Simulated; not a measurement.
The numbers below are computed, except where a source is named.
Cr3+, 21 electrons, occupied as [Ar] 3d3 (the NIST ground configuration). Code: a radial shooting solver on a logarithmic mesh with Libxc functionals. Model: scalar-relativistic Kohn-Sham, OLYP, spin-polarised, spherical densities, finite nucleus; open shells are filled with parallel spins first; Fermi nuclear charge, rms radius 3.6452 fm.

Unscreened Slater integrals over Kohn-Sham orbitals (hartree). They are taken over the spin-up orbitals.

integral,value
"F0(3d,3d)",0.84324
"F2(3d,3d)",0.39788
"F4(3d,3d)",0.24913
"F0(3d,3p)",0.89784
"F2(3d,3p)",0.43075
"G1(3d,3p)",0.53439
"G3(3d,3p)",0.32556
"F0(3d,3s)",0.91888
"G2(3d,3s)",0.40855
"F0(3d,2p)",1.1623
"F2(3d,2p)",0.21661
"G1(3d,2p)",0.15664
"G3(3d,2p)",0.088791
"F0(3p,3p)",0.96650
"F2(3p,3p)",0.48634
"F0(3p,3s)",0.99035
"G1(3p,3s)",0.65873
"F0(3p,2p)",1.3111
"F2(3p,2p)",0.25880
"G0(3p,2p)",0.10133
"G2(3p,2p)",0.10565
"F0(3s,3s)",1.0165
"F0(3s,2p)",1.3508
"G1(3s,2p)",0.11093
"F0(2p,2p)",3.5161
"F2(2p,2p)",1.6524

Derived for the open shells (J is the average intra-shell exchange parameter used in DFT+U). 3d: Racah B = F2/49 - 5 F4/441 = 0.005295 hartree, C = 35 F4/441 = 0.01977 hartree, C/B = 3.73, F4/F2 = 0.626, J = (F2 + F4)/14 = 0.04621 hartree.

Run time: the run behind this took 0.16 s (wall time) on one thread of Arm Neoverse N1. The host was shared with other jobs.
